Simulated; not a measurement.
One composition, many first guesses: SiF(OH). Multiplicity 1 throughout.

Level of theory: PBE-D3(BJ)/def2-TZVP, restricted as run.

```json
[
 {"": "A", "start": "linear", "first stationary point": "minimum", "final structure": "same bonds, bent, 102°", "point group": "Cs", "ΔE (kcal/mol)": "0.0"},
 {"": "B", "start": "bent 150", "first stationary point": "minimum", "final structure": "same bonds, bent, 99°; against A: another conformation, F–Si–O–H torsions 180° against 0°", "point group": "Cs", "ΔE (kcal/mol)": "1.3"},
 {"": "C", "start": "bent 90", "first stationary point": "minimum", "final structure": "same bonds, bent, 99°; against A: another conformation, F–Si–O–H torsions 180° against 0°", "point group": "Cs", "ΔE (kcal/mol)": "1.3"},
 {"": "D", "start": "bent 120", "first stationary point": "minimum", "final structure": "same bonds, bent, 99°; against A: another conformation, F–Si–O–H torsions 180° against 0°", "point group": "Cs", "ΔE (kcal/mol)": "1.3"}
]
```

ΔE is the electronic energy of the final structure above the lowest one found. Bonds are judged by distance (1.2 times the sum of covalent radii, 1.32 for bridging hydrogen, 1.5 where pieces are held stiffly; atoms across a flat four-ring of two O, N, S or halogen bridges, and doubly bridged s-block atoms, are not joined). An optimiser finds the nearest stationary point, so a lower structure may exist.
